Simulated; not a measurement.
Cr IV, 21 electrons, occupied as [Ar] 3d2 4p1 (not the ground configuration). Calculated with a radial shooting solver on a logarithmic mesh with Libxc functionals: non-relativistic Kohn-Sham, LDA (Slater exchange, Perdew-Wang correlation), spin-unpolarised, spherical densities, point nucleus.

Unscreened Slater integrals over Kohn-Sham orbitals (eV). Empty in this configuration: 4s.

\begin{tabular}{lr}
integral & value \\ \hline
F0(4p,4p) & 9.3261 \\
F2(4p,4p) & 4.9830 \\
F0(4p,3d) & 11.815 \\
F2(4p,3d) & 3.0895 \\
G1(4p,3d) & 1.1872 \\
G3(4p,3d) & 1.0869 \\
F0(4p,3p) & 11.975 \\
F2(4p,3p) & 2.7984 \\
G0(4p,3p) & 0.74969 \\
G2(4p,3p) & 0.88595 \\
F0(4p,3s) & 12.025 \\
G1(4p,3s) & 0.86880 \\
F0(4p,4s) & 9.8265 \\
G1(4p,4s) & 6.6314 \\
F0(3d,3d) & 24.107 \\
F2(3d,3d) & 11.474 \\
F4(3d,3d) & 7.2045 \\
F0(3d,3p) & 25.202 \\
F2(3d,3p) & 12.148 \\
G1(3d,3p) & 14.988 \\
G3(3d,3p) & 9.1856 \\
F0(3d,3s) & 25.675 \\
G2(3d,3s) & 11.476 \\
F0(3d,4s) & 12.997 \\
G2(3d,4s) & 1.5392 \\
F0(3p,3p) & 26.592 \\
F2(3p,3p) & 13.373 \\
F0(3p,3s) & 27.096 \\
G1(3p,3s) & 18.002 \\
F0(3p,4s) & 13.194 \\
G1(3p,4s) & 1.0659 \\
F0(3s,3s) & 27.647 \\
F0(3s,4s) & 13.257 \\
G0(3s,4s) & 0.77601 \\
F0(4s,4s) & 10.446 \\
\end{tabular}

Derived for the open shells (J is the average intra-shell exchange parameter used in DFT+U). 3d: Racah B = F2/49 - 5 F4/441 = 0.1525 eV, C = 35 F4/441 = 0.5718 eV, C/B = 3.75, F4/F2 = 0.628, J = (F2 + F4)/14 = 1.334 eV. 4p: J = F2/5 = 0.9966 eV.

Timing: the calculation behind this took 0.1 s (wall time) on one thread of Arm Neoverse N1. The host was shared with other jobs, which can slow a run.
